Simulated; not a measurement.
Q: Species: the mendelevium ion Md85+. Configuration: [Ne] 3s2 3p4 (the NIST ground configuration). Method: Dirac Kohn-Sham, PBE, spin-unpolarised, spherical densities, point nucleus; open shells are shared between the two j in proportion to 2j + 1; computed with a radial shooting solver on a logarithmic mesh with Libxc functionals. Some entries of the table are withheld. Estimate them.

orbital     occ.  eigenvalue (eV)  <r^2> (bohr^2)
1s1/2          2              (1)       0.0001975
2s1/2          2        -36447.49        0.002816
2p1/2          2              (2)        0.001894
2p3/2          4              (3)        0.002999
3s1/2          2        -14461.29             (4)
3p1/2    1.33333              (5)             (6)
3p3/2    2.66667              (7)             (8)

A: 
(1) 1s1/2 eigenvalue (eV): -154669.2
(2) 2p1/2 eigenvalue (eV): -35590.18
(3) 2p3/2 eigenvalue (eV): -29304.20
(4) 3s1/2 <r^2> (bohr^2): 0.01660
(5) 3p1/2 eigenvalue (eV): -14147.97
(6) 3p1/2 <r^2> (bohr^2): 0.01456
(7) 3p3/2 eigenvalue (eV): -12437.78
(8) 3p3/2 <r^2> (bohr^2): 0.01916

Cost: the calculation behind this took 0.05 s of wall time on one thread (processor not recorded).
